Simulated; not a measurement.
Results of a calculation; reference values are marked as such.
All-electron atom: Au III in [Xe] 4f14 5d9.

Level of theory: scalar-relativistic Kohn-Sham, PBE, spin-polarised, spherical densities, finite nucleus; open shells are filled with parallel spins first (spin-orbit coupling, left out, can overturn this in heavy ions); Fermi nuclear charge, rms radius 5.4371 fm (a radial shooting solver on a logarithmic mesh with Libxc functionals).

Energy parts (Ry):
| part | energy |
|---|---|
| total | -38013.0007 |
| kinetic | 42507.5536 |
| electron-nucleus | -94445.6703 |
| Hartree | 14648.2870 |
| exchange-correlation | -723.1709 |

Orbitals (lengths in bohr, moments of r in powers of bohr; r(max) is where P^2 peaks):
| orbital | occ. | eigenvalue (Ry) | r(max) | <r^4> |
|---|---|---|---|---|
| 1s up | 1 | -5935.984 | 0.01042 | 4.249e-07 |
| 1s down | 1 | -5935.984 | 0.01042 | 4.249e-07 |
| 2s up | 1 | -1048.730 | 0.06018 | 0.00006227 |
| 2s down | 1 | -1048.724 | 0.06018 | 0.00006227 |
| 2p up | 3 | -907.1536 | 0.04981 | 0.00005052 |
| 2p down | 3 | -907.1491 | 0.04981 | 0.00005052 |
| 3s up | 1 | -248.7503 | 0.1696 | 0.002251 |
| 3s down | 1 | -248.7482 | 0.1697 | 0.002251 |
| 3p up | 3 | -207.6621 | 0.1690 | 0.002474 |
| 3p down | 3 | -207.6598 | 0.1690 | 0.002474 |
| 3d up | 5 | -163.6891 | 0.1376 | 0.001902 |
| 3d down | 5 | -163.6851 | 0.1376 | 0.001902 |
| 4s up | 1 | -55.23903 | 0.3827 | 0.05048 |
| 4s down | 1 | -55.23374 | 0.3827 | 0.05048 |
| 4p up | 3 | -41.75986 | 0.4028 | 0.06750 |
| 4p down | 3 | -41.75497 | 0.4028 | 0.06749 |
| 4d up | 5 | -25.55254 | 0.4103 | 0.09353 |
| 4d down | 5 | -25.54688 | 0.4103 | 0.09345 |
| 4f up | 7 | -7.56217 | 0.3756 | 0.1874 |
| 4f down | 7 | -7.55405 | 0.3755 | 0.1863 |
| 5s up | 1 | -9.56669 | 0.8483 | 1.348 |
| 5s down | 1 | -9.53026 | 0.8476 | 1.343 |
| 5p up | 3 | -5.99684 | 0.9528 | 2.520 |
| 5p down | 3 | -5.95187 | 0.9518 | 2.513 |
| 5d up | 5 | -2.03277 | 1.201 | 12.04 |
| 5d down | 4 | -1.98332 | 1.200 | 12.34 |
| 6s up | 0 | -1.68608 | 2.130 | 64.97 |
| 6s down | 0 | -1.65622 | 2.141 | 66.97 |
| 6p up | 0 | -1.08280 | 2.701 | 173.0 |
| 6p down | 0 | -1.06426 | 2.722 | 179.3 |

The highest occupied level is 5d down at -26.984 eV. The spin density at the nucleus is -5.688 e/bohr^3 (1s -0.063, 2s -0.707, 3s 0.024, 4s 0.812, 5s -5.754). The density falls to 0.001 e/bohr^3 at r = 3.51 bohr. For comparison, the ionisation energy in NIST's Atomic Spectra Database is 30 eV (theoretical). In exact Kohn-Sham theory the highest level is minus the ionisation energy, but local and semilocal functionals leave it too shallow, through self-interaction and a potential that decays too fast; potentials with the right tail come closer.

The calculation behind this needed 0.34 s (wall time) on one thread (processor not recorded).
